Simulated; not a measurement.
`CBOCC` + `NCS` → `CBSCN` + ethanol  (ligand exchange at a B–O bond)

Gas-phase electronic energies from the program, PBE0-D4/def2-TZVP geometries. CCSD(T)/CBS is the MP2 limit (def2-TZVPP, def2-QZVPP) plus CCSD(T) − MP2 in def2-TZVPP, frozen cores. DFT in def2-TZVPP. B3LYP here is the variant with VWN-RPA as its local correlation; programs differ in this. One conformer a species, not always the lowest.

```tsv
level	ΔE (kcal/mol)	difference from CCSD(T)/CBS
PBE-D4	6.0	-2.9
r2SCAN-D4	7.0	-1.9
PBE0-D4	7.0	-1.9
B3LYP-D4	9.2	0.3
ωB97X-V	9.4	0.5
ωB97M-V	9.5	0.6
B2PLYP	9.6	0.7
PBE	6.4	-2.5
r2SCAN	7.1	-1.8
PBE0	7.4	-1.5
B3LYP	10.0	1.1
HF/def2-TZVPP	13.0	4.1
MP2/def2-TZVPP	8.2	-0.7
SCS-MP2/def2-TZVPP	9.6	0.7
CCSD/def2-TZVPP	10.1	1.2
CCSD(T)/def2-TZVPP	9.1	0.2
HF/def2-QZVPP	13.5	4.6
MP2/def2-QZVPP	8.2	-0.7
SCS-MP2/def2-QZVPP	9.6	0.7
HF/CBS(def2)	13.5	4.6
MP2/CBS(def2)	8.0	-0.9
CCSD/CBS(def2)	9.9	1.0
CCSD(T)/CBS	8.9	0
```

Largest T1 diagnostic among the species: 0.013.

The D4 term adds −0.8 kcal/mol with B3LYP and −0.4 kcal/mol with PBE0; it sums over pairs of atoms, weighted by their polarisabilities, and B3LYP, whose exchange is more repulsive, gets the larger term. In def2-TZVPP, CCSD(T) changes the Hartree–Fock value by −3.9 kcal/mol (the triples alone add −1.0 kcal/mol) and MP2 changes it by −4.8 kcal/mol. From PBE to PBE0 (25 % exact exchange), in def2-TZVPP and without D4, ΔE moves by +0.9 kcal/mol.

CCSD(T)/CBS has its own doubt, a few kJ/mol and more with outer-core shells, so smaller differences from it don't rank the levels.

Wall-clock times of runs on species here (8 to 14 atoms): PBE-D4/def2-TZVPP single point (4 runs), 1.6 to 4.2 s each; r2SCAN-D4/def2-TZVPP single point (4 runs), 3.2 to 8 s each; MP2/def2-QZVPP single point (4 runs), 11 to 46 s each; CCSD(T)/def2-TZVPP single point (4 runs), 24 s to 6.3 min each. They ran on 2 to 4 threads of Arm Neoverse V2 (where recorded). Some hosts were shared, so the times are rough. The program was a development build.
